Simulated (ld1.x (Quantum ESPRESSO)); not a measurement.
## thorium: TM pseudisation with LDA (PZ), scalar-relativistic reference atom.

ld1.x (Quantum ESPRESSO) 7.5 was run on this input:

```
&input
   title='Th', zed=90., rel=1, dft='PZ', iswitch=3,
   config='[Rn] 5f0 6d2 7s1.5 7p0',
   nld=4, rlderiv=3.75, eminld=-6.0, emaxld=5.0, deld=0.02
 /
 &inputp
   pseudotype=2, tm=.true., lloc=2,
   nlcc=.true., rcore=1.55,
   file_pseudopw='Th.UPF', file_wfcaegen='ae.wfc', file_wfcncgen='nc.wfc', file_beta='beta', file_chi='chi'
 /
4
6S  1  0   2.00   0.00  1.80  1.80  0.0
6P  2  1   6.00   0.00  2.45  2.45  0.0
5F  4  3   0.00   0.00  1.75  1.75  0.0
6D  3  2   2.00   0.00  3.45  3.45  0.0
 &test
   configts(1)='5f0 6s2 6p6 6d2 7s1.5 7p0'
 /
```

Command:

```bash
ld1.x < Th.in > Th.out
```

Resulting log (shortened: banner, matrices, multipoles, cross overlaps and the repeated all-electron block are left out):

```
Program LD1 v.7.5
     --------------------------- All-electron run ----------------------------

     Th
     scalar relativistic calculation

     atomic number is 90.00
     dft =PZ   lsd =0 sic =0 latt =0  beta=0.20 tr2=1.0E-14
     Exchange-correlation= PZ
                           (   1   1   0   0   0   0   0)
     mesh =1289 r(mesh) =  99.50325 a.u. xmin = -7.00 dx = 0.01250
     1 Ry =  13.60569312 eV, c = 137.03599908

     n l     nl                  e(Ry)          e(Ha)          e(eV)
     1 0     1S 1( 2.00)     -8083.6998     -4041.8499   -109984.3385
     2 0     2S 1( 2.00)     -1499.2556      -749.6278    -20398.4117
     2 1     2P 1( 6.00)     -1254.5526      -627.2763    -17069.0572
     3 0     3S 1( 2.00)      -375.8988      -187.9494     -5114.3636
     3 1     3P 1( 6.00)      -307.6210      -153.8105     -4185.3971
     4 0     4S 1( 2.00)       -94.6089       -47.3044     -1287.2195
     4 1     4P 1( 6.00)       -72.2922       -36.1461      -983.5857
     3 2     3D 1(10.00)      -246.4534      -123.2267     -3353.1698
     5 0     5S 1( 2.00)       -21.0414       -10.5207      -286.2830
     5 1     5P 1( 6.00)       -14.2196        -7.1098      -193.4673
     4 2     4D 1(10.00)       -49.1957       -24.5978      -669.3409
     6 0     6S 1( 2.00)        -3.6071        -1.8035       -49.0770
     5 2     5D 1(10.00)        -6.9006        -3.4503       -93.8872
     4 3     4F 1(14.00)       -24.4496       -12.2248      -332.6539
     6 1     6P 1( 6.00)        -1.9389        -0.9695       -26.3803
     5 3     5F 1( 0.00)        -0.5062        -0.2531        -6.8869
     6 2     6D 1( 2.00)        -0.4355        -0.2178        -5.9258
     7 0     7S 1( 1.50)        -0.5198        -0.2599        -7.0725
     7 1     7P 1( 0.00)        -0.2507        -0.1254        -3.4111

     final scf error:  4.7E-15 reached in  29 iterations

     Etot =  -52868.317210 Ry,  -26434.158605 Ha, -719310.099883 eV

     Ekin =   61681.373295 Ry,   30840.686647 Ha,  839217.836454 eV
     Encl = -133397.094694 Ry,  -66698.547347 Ha,-1814959.933909 eV
     Eh   =   19727.651954 Ry,    9863.825977 Ha,  268408.378526 eV
     Exc  =    -880.247764 Ry,    -440.123882 Ha,  -11976.380954 eV

     normalization and overlap integrals

     s(1S/1S) =  1.000000  <r> =   0.0141  <r2> =    0.0003  r(max) =   0.0084
     s(2S/2S) =  1.000000  <r> =   0.0592  <r2> =    0.0042  r(max) =   0.0498
     s(2P/2P) =  1.000000  <r> =   0.0549  <r2> =    0.0037  r(max) =   0.0423
     s(3S/3S) =  1.000000  <r> =   0.1528  <r2> =    0.0267  r(max) =   0.1405
     s(3P/3P) =  1.000000  <r> =   0.1566  <r2> =    0.0285  r(max) =   0.1441
     s(4S/4S) =  1.000000  <r> =   0.3318  <r2> =    0.1242  r(max) =   0.3167
     s(4P/4P) =  1.000000  <r> =   0.3567  <r2> =    0.1445  r(max) =   0.3371
     s(3D/3D) =  1.000000  <r> =   0.1422  <r2> =    0.0236  r(max) =   0.1165
     s(5S/5S) =  1.000000  <r> =   0.6967  <r2> =    0.5425  r(max) =   0.6621
     s(5P/5P) =  1.000000  <r> =   0.7848  <r2> =    0.6911  r(max) =   0.7318
     s(4D/4D) =  1.000000  <r> =   0.3709  <r2> =    0.1583  r(max) =   0.3371
     s(6S/6S) =  1.000000  <r> =   1.5310  <r2> =    2.6162  r(max) =   1.4017
     s(5D/5D) =  1.000000  <r> =   0.9291  <r2> =    0.9804  r(max) =   0.8396
     s(4F/4F) =  1.000000  <r> =   0.3703  <r2> =    0.1610  r(max) =   0.2975
     s(6P/6P) =  1.000000  <r> =   1.8741  <r2> =    3.9482  r(max) =   1.6698
     s(5F/5F) =  1.000000  <r> =   1.5865  <r2> =    3.1345  r(max) =   1.1476
     s(6D/6D) =  1.000000  <r> =   3.0244  <r2> =   10.6482  r(max) =   2.4295
     s(7S/7S) =  1.000000  <r> =   3.8911  <r2> =   16.9658  r(max) =   3.4476
     s(7P/7P) =  1.000000  <r> =   5.2770  <r2> =   31.3198  r(max) =   4.5960

     ------------------------ End of All-electron run ------------------------

     --------------------- Generating NC pseudopotential ---------------------

      Generating local pot.: lloc=2, matching radius rcloc =   3.4500

      Computing core charge for nlcc:

       r > 1.57 : true rho core
       r < 1.57 : rho core = a sin(br)/r    a=   3.89  b=   1.78

      Integrated core pseudo-charge :   5.50

      Wfc   6S  rcut= 1.822  Using Troullier-Martins method

      Wfc   6P  rcut= 2.460  Using Troullier-Martins method

      Wfc   5F  rcut= 1.734  Using Troullier-Martins method

     ------------------- End of pseudopotential generation -------------------

     Computing logarithmic derivative in   3.73953

       Warning: n=1, l=0 expected 0 nodes, found 1
       Setting wfc to zero for this iteration
       (This warning will only be printed once per wavefunction)

       Warning: n=2, l=1 expected 0 nodes, found 1
       Setting wfc to zero for this iteration
       (This warning will only be printed once per wavefunction)

       Warning: n=2, l=0 expected 1 nodes, found 2
       Setting wfc to zero for this iteration
       (This warning will only be printed once per wavefunction)

     Computing logarithmic derivative in   3.73953
     Computing the partial wave expansion
     R is outside the sphere for l=    0 j= 0.00
     R is outside the sphere for l=    1 j= 0.00
       no projector for channel:   2
     R is outside the sphere for l=    3 j= 0.00

     ---------------------- Testing the pseudopotential ----------------------

     Th
     scalar relativistic calculation

     atomic number is 90.00   valence charge is 12.00
     dft =PZ   lsd =0 sic =0 latt =0  beta=0.20 tr2=1.0E-14
     mesh =1289 r(mesh) =  99.50325 xmin = -7.00 dx = 0.01250

     n l     nl             e AE (Ry)        e PS (Ry)    De AE-PS (Ry)
     4 3     5F   1( 0.00)       -0.50617       -0.50616       -0.00001
     1 0     6S   1( 2.00)       -3.60709       -3.60711        0.00001
     2 1     6P   1( 6.00)       -1.93892       -1.93892        0.00000
     3 2     6D   1( 2.00)       -0.43554       -0.43554        0.00000
     2 0     7S   1( 1.50)       -0.51982       -0.64010        0.12028  !
     3 1     7P   1( 0.00)       -0.25071       -0.25710        0.00639  !

     eps = 6.0E-15  iter = 15

     Etot =  -52868.317210 Ry,  -26434.158605 Ha, -719310.099883 eV
     Etotps =   -79.135103 Ry,     -39.567552 Ha,   -1076.687931 eV

     Ekin =      16.741443 Ry,       8.370721 Ha,     227.778930 eV
     Encl =    -130.543216 Ry,     -65.271608 Ha,   -1776.130938 eV
     Ehrt =      55.813867 Ry,      27.906933 Ha,     759.386340 eV
     Ecxc =     -15.374567 Ry,      -7.687284 Ha,    -209.181646 eV
     (Ecc =      -4.486403 Ry,      -2.243201 Ha,     -61.040618 eV)
     Epseu=      -5.772629 Ry,      -2.886314 Ha,     -78.540617 eV

     ---------------------- End of pseudopotential test ----------------------
```

The potential misses its own reference levels by up to 1.6 eV, so it is not fit for use. ld1.x takes every shell without a wave as core, so the model core holds the 7s electrons as well and exchange and correlation see them twice. This cancels in the reference configuration, but the file is broken for other ones, and its errors say nothing about a proper core correction.

Generation and configuration tests took about 2.5 s on one core of a shared server CPU.

Transferability test of the new file with ld1.x, input:

```
&input
   title='Th', zed=90., rel=1, dft='PZ', iswitch=2,
   config='[Rn] 5f0 6d2 7s1.5 7p0'
 /
 &test
   file_pseudo='Th.UPF', nconf=10,
   configts(1)='5f0 6s2 6p6 6d2 7s1.5 7p0',
   configts(2)='5f0 6s2 6p6 6d2 7s2 7p0',
   configts(3)='5f0 6s2 6p6 6d2 7s1 7p0',
   configts(4)='5f0 6s2 6p6 6d2 7s0 7p0',
   configts(5)='5f0 6s2 6p6 6d0 7s0 7p0',
   configts(6)='5f0 6s2 6p6 6d1 7s0 7p0',
   configts(7)='5f1 6s2 6p6 6d2 7s0 7p0',
   configts(8)='5f0 6s2 6p6 6d3 7s0 7p0',
   configts(9)='5f0 6s2 6p6 6d2 7s1.5 7p0', lsdts(9)=1,
   configts(10)='5f0 6s2 6p6 6d2 7s2 7p0', lsdts(10)=1
 /
```

```bash
ld1.x < Th.test.in > Th.test.out
```

Pseudopotential blocks of its output, shortened (energy terms left out; the distinct warnings before each block abridged to one line each):

```
     Warning: n=1, l=0 expected 0 nodes, found 1
     Warning: n=2, l=0 expected 1 nodes, found 2
     Warning: n=2, l=1 expected 0 nodes, found 1
     ---------------------- Testing the pseudopotential ----------------------

     n l     nl             e AE (Ry)        e PS (Ry)    De AE-PS (Ry)
     4 3     5F   1( 0.00)       -0.50617       -0.50616       -0.00001
     1 0     6S   1( 2.00)       -3.60709       -3.60711        0.00001
     2 1     6P   1( 6.00)       -1.93892       -1.93892        0.00000
     3 2     6D   1( 2.00)       -0.43554       -0.43554        0.00000
     2 0     7S   1( 1.50)       -0.51982       -0.64010        0.12028  !
     3 1     7P   1( 0.00)       -0.25071       -0.25710        0.00639  !

     eps = 5.5E-15  iter = 15

     Etot =  -52868.317209 Ry,  -26434.158605 Ha, -719310.099880 eV
     Etotps =   -79.135103 Ry,     -39.567552 Ha,   -1076.687930 eV

     ---------------------- End of pseudopotential test ----------------------

          ---------------------- Testing the pseudopotential ----------------------

     n l     nl             e AE (Ry)        e PS (Ry)    De AE-PS (Ry)
     4 3     5F   1( 0.00)       -0.29307       -0.25740       -0.03567  !
     1 0     6S   1( 2.00)       -3.39292       -3.35848       -0.03444  !
     2 1     6P   1( 6.00)       -1.72545       -1.69583       -0.02962  !
     3 2     6D   1( 2.00)       -0.23603       -0.21643       -0.01960  !
     2 0     7S   1( 2.00)       -0.33612       -0.42093        0.08481  !
     3 1     7P   1( 0.00)       -0.09826       -0.09104       -0.00722  !

     eps = 7.6E-15  iter = 18

     Etot =  -52868.530616 Ry,  -26434.265308 Ha, -719313.003428 eV
     Etotps =   -79.399468 Ry,     -39.699734 Ha,   -1080.284796 eV
     dEtot_ae =      -0.213407 Ry
     dEtot_ps =      -0.264365 Ry,   Delta E=       0.050958 Ry

     ---------------------- End of pseudopotential test ----------------------

          Warning: n=4, l=3 expected 0 nodes, found 1
     ---------------------- Testing the pseudopotential ----------------------

     n l     nl             e AE (Ry)        e PS (Ry)    De AE-PS (Ry)
     4 3     5F   1( 0.00)       -0.73691       -0.78261        0.04570  !
     1 0     6S   1( 2.00)       -3.83927       -3.88286        0.04358  !
     2 1     6P   1( 6.00)       -2.16959       -2.20637        0.03678  !
     3 2     6D   1( 2.00)       -0.64933       -0.67396        0.02463  !
     2 0     7S   1( 1.00)       -0.71419       -0.88119        0.16700  !
     3 1     7P   1( 0.00)       -0.41514       -0.44111        0.02597  !

     eps = 5.4E-15  iter = 15

     Etot =  -52868.009188 Ry,  -26434.004594 Ha, -719305.909038 eV
     Etotps =   -78.755723 Ry,     -39.377861 Ha,   -1071.526196 eV
     dEtot_ae =       0.308021 Ry
     dEtot_ps =       0.379380 Ry,   Delta E=      -0.071359 Ry

     ---------------------- End of pseudopotential test ----------------------

          ---------------------- Testing the pseudopotential ----------------------

     n l     nl             e AE (Ry)        e PS (Ry)    De AE-PS (Ry)
     4 3     5F   1( 0.00)       -1.24217       -1.43375        0.19158  !
     1 0     6S   1( 2.00)       -4.34841       -4.52732        0.17891  !
     2 1     6P   1( 6.00)       -2.67314       -2.82102        0.14788  !
     3 2     6D   1( 2.00)       -1.11047       -1.20980        0.09932  !
     2 0     7S   1( 0.00)       -1.12429       -1.44980        0.32552  !
     3 1     7P   1( 0.00)       -0.76441       -0.85781        0.09340  !

     eps = 5.8E-15  iter = 11

     Etot =  -52867.091889 Ry,  -26433.545945 Ha, -719293.428548 eV
     Etotps =   -77.602073 Ry,     -38.801037 Ha,   -1055.829995 eV
     dEtot_ae =       1.225320 Ry
     dEtot_ps =       1.533030 Ry,   Delta E=      -0.307710 Ry

     ---------------------- End of pseudopotential test ----------------------

          ---------------------- Testing the pseudopotential ----------------------

     n l     nl             e AE (Ry)        e PS (Ry)    De AE-PS (Ry)
     4 3     5F   1( 0.00)       -2.66862       -2.88862        0.22000  !
     1 0     6S   1( 2.00)       -5.78848       -5.99417        0.20569  !
     2 1     6P   1( 6.00)       -4.06244       -4.24167        0.17923  !
     3 2     6D   1( 0.00)       -2.33046       -2.47783        0.14738  !
     2 0     7S   1( 0.00)       -2.15507       -2.73823        0.58316  !
     3 1     7P   1( 0.00)       -1.64984       -1.84971        0.19987  !

     eps = 2.3E-16  iter =  7

     Etot =  -52863.683609 Ry,  -26431.841805 Ha, -719247.056539 eV
     Etotps =   -73.946926 Ry,     -36.973463 Ha,   -1006.099182 eV
     dEtot_ae =       4.633600 Ry
     dEtot_ps =       5.188177 Ry,   Delta E=      -0.554577 Ry

     ---------------------- End of pseudopotential test ----------------------

          ---------------------- Testing the pseudopotential ----------------------

     n l     nl             e AE (Ry)        e PS (Ry)    De AE-PS (Ry)
     4 3     5F   1( 0.00)       -1.92221       -2.13070        0.20849  !
     1 0     6S   1( 2.00)       -5.03634       -5.23100        0.19466  !
     2 1     6P   1( 6.00)       -3.33939       -3.50455        0.16516  !
     3 2     6D   1( 1.00)       -1.69628       -1.81950        0.12321  !
     2 0     7S   1( 0.00)       -1.62433       -2.06341        0.43908  !
     3 1     7P   1( 0.00)       -1.19248       -1.33140        0.13892  !

     eps = 7.1E-17  iter =  7

     Etot =  -52865.693292 Ry,  -26432.846646 Ha, -719274.399663 eV
     Etotps =   -76.091904 Ry,     -38.045952 Ha,   -1035.283095 eV
     dEtot_ae =       2.623918 Ry
     dEtot_ps =       3.043199 Ry,   Delta E=      -0.419282 Ry

     ---------------------- End of pseudopotential test ----------------------

          BEWARE! Errors in PS-KS equations
     ---------------------- Testing the pseudopotential ----------------------

     n l     nl             e AE (Ry)        e PS (Ry)    De AE-PS (Ry)
     4 3     5F   1( 1.00)       -0.45308       -0.45308        0.00000
     1 0     6S   1( 2.00)       -3.54992       -4.52732        0.97740  !
     2 1     6P   1( 6.00)       -1.93701       -2.82102        0.88400  !
     3 2     6D   1( 2.00)       -0.52656       -1.20980        0.68324  !
     2 0     7S   1( 0.00)       -0.63558       -0.63558        0.00000
     3 1     7P   1( 0.00)       -0.36749       -0.38662        0.01913  !

     eps = 5.8E-15  iter = 29

     Etot =  -52867.927886 Ry,  -26433.963943 Ha, -719304.802862 eV
     Etotps =   -78.055156 Ry,     -39.027578 Ha,   -1061.994499 eV
     dEtot_ae =       0.389324 Ry
     dEtot_ps =       1.079947 Ry,   Delta E=      -0.690624 Ry

     ---------------------- End of pseudopotential test ----------------------

          ---------------------- Testing the pseudopotential ----------------------

     n l     nl             e AE (Ry)        e PS (Ry)    De AE-PS (Ry)
     4 3     5F   1( 0.00)       -0.64588       -0.81192        0.16605  !
     1 0     6S   1( 2.00)       -3.74374       -3.89855        0.15481  !
     2 1     6P   1( 6.00)       -2.08239       -2.20603        0.12364  !
     3 2     6D   1( 3.00)       -0.58997       -0.66117        0.07120  !
     2 0     7S   1( 0.00)       -0.67200       -0.87360        0.20160  !
     3 1     7P   1( 0.00)       -0.38619       -0.43793        0.05174  !

     eps = 7.1E-15  iter = 13

     Etot =  -52867.935771 Ry,  -26433.967885 Ha, -719304.910144 eV
     Etotps =   -78.531750 Ry,     -39.265875 Ha,   -1068.478894 eV
     dEtot_ae =       0.381439 Ry
     dEtot_ps =       0.603353 Ry,   Delta E=      -0.221915 Ry

     ---------------------- End of pseudopotential test ----------------------

          ---------------------- Testing the pseudopotential ----------------------

     n l     nl             e AE (Ry)        e PS (Ry)    De AE-PS (Ry)
     4 3     5F   1( 0.00)       -0.51471       -0.51880        0.00409
     1 0     6S   1( 1.00)       -3.61476       -3.61868        0.00392
     2 1     6P   1( 3.00)       -1.95551       -1.95686        0.00135
     3 2     6D   1( 2.00)       -0.46247       -0.45981       -0.00266
     2 0     7S   1( 1.00)       -0.54422       -0.66173        0.11751  !
     3 1     7P   1( 0.00)       -0.26470       -0.26846        0.00377
     4 3     5F   2( 0.00)       -0.48463       -0.48069       -0.00394
     1 0     6S   2( 1.00)       -3.58674       -3.58264       -0.00410
     2 1     6P   2( 3.00)       -1.90878       -1.90755       -0.00122
     3 2     6D   2( 0.00)       -0.39355       -0.39879        0.00523  !
     2 0     7S   2( 0.50)       -0.48144       -0.60675        0.12531  !
     3 1     7P   2( 0.00)       -0.22793       -0.23963        0.01170  !

     eps = 1.7E-15  iter = 13

     Etot =  -52868.358707 Ry,  -26434.179353 Ha, -719310.664479 eV
     Etotps =   -79.172214 Ry,     -39.586107 Ha,   -1077.192850 eV
     dEtot_ae =      -0.041497 Ry
     dEtot_ps =      -0.037111 Ry,   Delta E=      -0.004386 Ry

     ---------------------- End of pseudopotential test ----------------------

          ---------------------- Testing the pseudopotential ----------------------

     n l     nl             e AE (Ry)        e PS (Ry)    De AE-PS (Ry)
     4 3     5F   1( 0.00)       -0.30015       -0.26539       -0.03476  !
     1 0     6S   1( 1.00)       -3.39954       -3.36683       -0.03271  !
     2 1     6P   1( 3.00)       -1.74001       -1.71001       -0.03000  !
     3 2     6D   1( 2.00)       -0.25713       -0.23478       -0.02235  !
     2 0     7S   1( 1.00)       -0.35313       -0.43508        0.08195  !
     3 1     7P   1( 0.00)       -0.10606       -0.09793       -0.00814  !
     4 3     5F   2( 0.00)       -0.27460       -0.23826       -0.03634  !
     1 0     6S   2( 1.00)       -3.37481       -3.33854       -0.03627  !
     2 1     6P   2( 3.00)       -1.69917       -1.66974       -0.02943  !
     3 2     6D   2( 0.00)       -0.20485       -0.18831       -0.01654  !
     2 0     7S   2( 1.00)       -0.31135       -0.39801        0.08666  !
     3 1     7P   2( 0.00)       -0.08681       -0.07993       -0.00688  !

     eps = 9.1E-15  iter = 14

     Etot =  -52868.556598 Ry,  -26434.278299 Ha, -719313.356929 eV
     Etotps =   -79.422649 Ry,     -39.711325 Ha,   -1080.600193 eV
     dEtot_ae =      -0.239389 Ry
     dEtot_ps =      -0.287546 Ry,   Delta E=       0.048157 Ry

     ---------------------- End of pseudopotential test ----------------------
```
